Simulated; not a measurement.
Reaction (ligand exchange at the Hf–N bond): `C[N](C)[Hf]([F])([SeH])[N](C)C` + HCl → `C[N](C)[Hf]([F])([Cl])[SeH]` + `CNC`

Gas-phase electronic energies from the program, PBE0-D4/def2-TZVP geometries. CBS: MP2 limit from def2 TZ/QZ plus the TZ coupled-cluster correction, frozen cores. This one scheme is used for every species. DFT in def2-TZVPP. def2 core potentials past Kr. For Hf, Se outer-core shells are correlated without core-valence functions, which leaves a few kJ/mol of doubt a bond. Scalar relativity is left out up to krypton. One conformer a species, not always the lowest.

```tsv
level	ΔE (kJ/mol)
PBE	-100.8
BHLYP	-113.0
```

(1) What does CCSD(T)/CBS give? (Estimate.)

Largest T1 diagnostic among the species: 0.014.

Results:

(1) The calculation gave: -93.0 kJ/mol. The listed levels differ from it by -7.8, -20.0 kJ/mol.

From BLYP to BHLYP (50 % exact exchange), in def2-TZVPP and without D4, ΔE moves by −7.7 kJ/mol. At CCSD(T), def2-SVP lies +8.9 kJ/mol from the extrapolated value and def2-TZVPP +5.6 kJ/mol.

CCSD(T)/CBS has its own doubt, a few kJ/mol and more with outer-core shells, so smaller differences from it don't rank the levels.

Wall times of runs on species here: PBE0-D4/def2-TZVP vibrational analysis (3 runs), 1.5 s to 2.6 min each. They ran on 2 threads (processor not recorded), plus one NVIDIA H100 GPU for one of the runs. Some shared GPUs; development build.
